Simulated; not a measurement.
Tc VIII, 36 electrons, occupied as [Kr].

Method: scalar-relativistic Kohn-Sham, LDA (Slater exchange, Perdew-Wang correlation), spin-polarised, spherical densities, finite nucleus; Fermi nuclear charge, rms radius 4.4112 fm; computed with a radial shooting solver on a logarithmic mesh with Libxc functionals.

Energy parts (hartree):
| part | energy |
|---|---|
| total | -4269.70186 |
| kinetic | 4408.05437 |
| electron-nucleus | -10152.98519 |
| Hartree | 1595.63245 |
| exchange-correlation | -120.40348 |

Orbitals (lengths in bohr, moments of r in powers of bohr):
[
 {"orbital": "1s", "occ.": "2", "eigenvalue (hartree)": "-769.7866", "<r^2>": "0.001590"},
 {"orbital": "2s", "occ.": "2", "eigenvalue (hartree)": "-113.2757", "<r^2>": "0.02643"},
 {"orbital": "2p", "occ.": "6", "eigenvalue (hartree)": "-101.8715", "<r^2>": "0.02078"},
 {"orbital": "3s", "occ.": "2", "eigenvalue (hartree)": "-22.91740", "<r^2>": "0.1978"},
 {"orbital": "3p", "occ.": "6", "eigenvalue (hartree)": "-19.17370", "<r^2>": "0.2014"},
 {"orbital": "3d", "occ.": "10", "eigenvalue (hartree)": "-13.10456", "<r^2>": "0.1896"},
 {"orbital": "4s", "occ.": "2", "eigenvalue (hartree)": "-6.32980", "<r^2>": "1.152"},
 {"orbital": "4p", "occ.": "6", "eigenvalue (hartree)": "-5.23202", "<r^2>": "1.340"},
 {"orbital": "4d", "occ.": "0", "eigenvalue (hartree)": "-3.57988", "<r^2>": "1.847"},
 {"orbital": "5s", "occ.": "0", "eigenvalue (hartree)": "-2.68422", "<r^2>": "4.782"},
 {"orbital": "5p", "occ.": "0", "eigenvalue (hartree)": "-2.31191", "<r^2>": "5.700"},
 {"orbital": "4f", "occ.": "0", "eigenvalue (hartree)": "-2.04743", "<r^2>": "3.376"}
]

The highest occupied level is 4p at -142.37 eV. Summed over all electrons, <r^2> = 14.02 bohr^2, which gives a Langevin (diamagnetic) susceptibility term of -11.1 x 10^-6 cm^3/mol.

Run on one thread of a shared host, so times are rough (Arm Neoverse V2): 0.17 s of CPU time, 0.17 s wall, 14 iterations on 2189 mesh points.
